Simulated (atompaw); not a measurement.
# lanthanum (La): PAW (atompaw) pseudisation with PBEsol, scalar-relativistic reference atom.

* Element: La (Z = 57)
* Generator: atompaw 4.2.0.5
* Type: PAW
* Functional: PBEsol
* Relativity: scalar-relativistic
* Frozen core: [Kr] 4d10
* Valence charge: 11
* Reference configuration: 4f0 5s2 5p6 5d1 6s2 6p0
* Partial waves: 5s (bound): rc 2.55 bohr; 6s (bound): rc 2.35 bohr; 5p (bound): rc 2.60 bohr; 6p (bound, empty): rc 2.90 bohr; 5d (bound): rc 2.80 bohr; 5d channel at 0.25 Ry: rc 2.80 bohr; 4f (bound, empty): rc 2.00 bohr; 4f channel at 0.25 Ry: rc 2.00 bohr
* Local potential: bessel scheme, radius 2.15 bohr
* Core correction: smooth core density matched at 2.20 bohr
* Augmentation charge: sinc compensation charge, radius 2.65 bohr; PAW radius 2.90 bohr; waves and projectors: custom rrkj vanderbiltortho

**Question.** Is a potential produced?

**Answer.** No. atompaw 4.2.0.5 stopped with "atompaw: The overlap operator has at least one negative eigenvalue!": the overlap operator built from these waves and projectors is not positive definite.

Timing: the atompaw run behind this lasted 9.1 s of wall time on one thread (processor not recorded).
